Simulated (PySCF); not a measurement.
## Structure elucidation problem

An unknown has the formula C6H5FO. Its calculated NMR data are:

$^{1}$H NMR (400 MHz, computed): δ 7.54 (m, 1H), 6.93 (d, 1H), 6.84 (m, 1H), 6.46 (m, 1H), 4.38 (br s, 1H).

$^{13}$C{$^{1}$H} NMR (computed): δ 173.6 (C), 164.9 (C), 136.7 (CH), 115.3 (CH), 112.1 (CH), 105.8 (CH).

Gas phase, one computed conformer, non-relativistic. GFN2-xTB structure; σ from GIAO-PBE0/pcSseg-1; PySCF.

Shifts are taken against calculated references (same method and geometry level): $^{1}$H (σref 31.72) and $^{13}$C (σref 186.93) against TMS.

Problem. Which candidate is it?
A. Oc1cccc(F)c1
B. C#C/C=C(/F)OC=C
C. Oc1ccccc1F

Solution. A. 

- Rings plus π bonds: 4 (1 ring in the answer).
- 6 carbon signals for 6 carbons: no two carbons are equivalent.
- Carbon types of the structure: 2 × C, 4 × CH, leaving 1 H on heteroatoms.
- δC 173.6: aromatic carbon bearing fluorine; an ipso carbon deshielded by its heteroatom.
- δC 164.9: aromatic carbon bearing oxygen; the electronegative substituent deshields the carbon that carries it.
- δC 136.7, 115.3, 112.1, 105.8: aromatic CH.
- δH 7.54, 6.93, 6.84, 6.46: hydrogen on an aromatic CH.
- δH 4.38: hydrogen on a phenol-type oxygen; labile proton, position sensitive to the medium.

The others: C#C/C=C(/F)OC=C would give 5 signals for carbon-bound and other non-exchanging H, not 4; Oc1ccccc1F has carbons computed at 160.0, 152.1, 130.5, 124.5, 122.3, 121.3.

Exchangeable OH/NH protons stand at their gas-phase positions; hydrogen bonding in a real sample shifts them, mostly to higher δ. Splittings by $^{19}$F in the carbon and heteronuclear signals aren't shown, as no couplings were computed. Shifts are as computed. Against solution values, carbons near 30 ppm lie about +3 ppm off and those near 130 ppm about +5 ppm. Of 1211 compounds with measured shifts, 218 miss one by over three times the rms of a fit or turn the order of signals round; such compounds aren't used in these exercises. No couplings were computed; multiplicities are counted from neighbouring protons, with m where these are inequivalent, close in shift, in a saturated or five-membered ring or joined by F or P, and br s for small geminal =CH2 splittings.

Run times: 3 timed runs behind this (PBE0/pcSseg-1 NMR shielding; inputs of 13 atoms) took 15 to 23 s of wall time each, on one thread of Arm Neoverse V1 (where recorded). Some hosts were shared, so the times are rough.
